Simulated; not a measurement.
Reactions of GeH6OSSi, SMILES `O[SiH](S)[GeH3]`.

Isolated molecules relaxed with PBE0-D4/def2-TZVP; ΔE leaves out vibrations. CCSD(T)/CBS is the MP2 limit (def2-TZVPP, def2-QZVPP) plus CCSD(T) − MP2 in def2-TZVPP, frozen cores. This one scheme is used for every species. For Ge outer-core shells are correlated without core-valence functions, which leaves a few kJ/mol of doubt a bond. Scalar relativity is left out up to krypton. Each species was taken in one conformer, which may not be the lowest.

Q: Order these by ΔE at CCSD(T)/CBS, lowest first. (Estimate.)
A. `O[SiH](S)[GeH3]` + `C=O` → `O=C[SiH](O)S` + GeH₄
B. `O[SiH](S)[GeH3]` + CH₃SH → `CS[SiH](O)S` + GeH₄
C. `O[SiH](S)[GeH3]` + H–F → `O[SiH](F)S` + GeH₄
D. `O[SiH](S)[GeH3]` + `S[SiH2]Cl` → `Cl[SiH2][S][GeH3]` + `O[SiH2]S`
E. `O[SiH](S)[GeH3]` + `BO` → `B[O][GeH3]` + `O[SiH2]S`
F. `O[SiH](S)[GeH3]` + `[NH2][GeH3]` → `[GeH3][NH][GeH3]` + `O[SiH2]S`

A: C (-34.4 kcal/mol), B (-14.7 kcal/mol), D (-9.9 kcal/mol), E (-3.4 kcal/mol), F (-0.3 kcal/mol), A (+3.9 kcal/mol).

Largest T1 diagnostic: 0.015, for `C=O`.

Wall times of runs on species here (2 to 11 atoms): PBE0-D4/def2-TZVPP single point (15 runs), 0.15 to 4.7 s each; CCSD(T)/def2-TZVPP single point (15 runs), 0.25 s to 3.3 min each. They ran on 2 to 4 threads of various AMD EPYC, Arm Neoverse and Intel Xeon processors (where recorded). Some hosts were shared, and the program was a development build.
